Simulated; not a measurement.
The promethium ion Pm13+, configuration [Kr] 4d10 5s2. Calculated with a radial shooting solver on a logarithmic mesh with Libxc functionals: scalar-relativistic Kohn-Sham, LDA (Slater exchange, Perdew-Wang correlation), spin-polarised, spherical densities, finite nucleus; Fermi nuclear charge, rms radius 4.962 fm.

Radial electron density D(r) = 4 pi r^2 rho(r):

| r (bohr) | D(r) (e/bohr) |
|---|---|
| 0.001406 | 5.927 |
| 0.001598 | 7.281 |
| 0.001831 | 9.029 |
| 0.002097 | 11.15 |
| 0.002384 | 13.54 |
| 0.002731 | 16.55 |
| 0.003129 | 20.11 |
| 0.003556 | 24.00 |
| 0.004074 | 28.74 |
| 0.00463 | 33.77 |
| 0.005305 | 39.67 |
| 0.006078 | 46.06 |
| 0.006908 | 52.36 |
| 0.007914 | 59.12 |
| 0.009067 | 65.63 |
| 0.01031 | 71.15 |
| 0.01181 | 75.96 |
| 0.01353 | 79.27 |
| 0.01537 | 80.72 |
| 0.01761 | 80.43 |
| 0.02018 | 78.49 |
| 0.02293 | 75.72 |
| 0.02628 | 72.79 |
| 0.0301 | 71.16 |
| 0.03421 | 71.95 |
| 0.0392 | 76.03 |
| 0.04491 | 83.34 |
| 0.05104 | 92.00 |
| 0.05848 | 100.8 |
| 0.06646 | 106.1 |
| 0.07614 | 106.4 |
| 0.08724 | 101.0 |
| 0.09915 | 92.42 |
| 0.1136 | 83.77 |
| 0.1301 | 79.81 |
| 0.1479 | 82.04 |
| 0.1695 | 88.43 |
| 0.1942 | 93.11 |
| 0.2207 | 90.41 |
| 0.2528 | 77.97 |
| 0.2896 | 59.58 |
| 0.3292 | 43.86 |
| 0.3771 | 35.06 |
| 0.4321 | 35.06 |
| 0.4911 | 38.57 |
| 0.5626 | 39.81 |
| 0.6446 | 35.36 |
| 0.7326 | 27.26 |
| 0.8394 | 18.04 |
| 0.954 | 11.24 |
| 1.093 | 6.587 |
| 1.252 | 3.808 |
| 1.423 | 2.132 |
| 1.63 | 0.9815 |
| 1.868 | 0.3538 |
| 2.123 | 0.1025 |
| 2.432 | 0.01949 |
| 2.787 | 0.002479 |
| 3.167 | 0.0002352 |

D(r) has 4 maxima, at r = 0.0161, 0.0720, 0.199, 0.545 bohr, and minima at 0.0308, 0.132, 0.402 bohr, inside which lie 1.94, 11.21, 29.00 electrons.

Time and hardware: the run behind this took 0.21 s on one thread (processor not recorded).
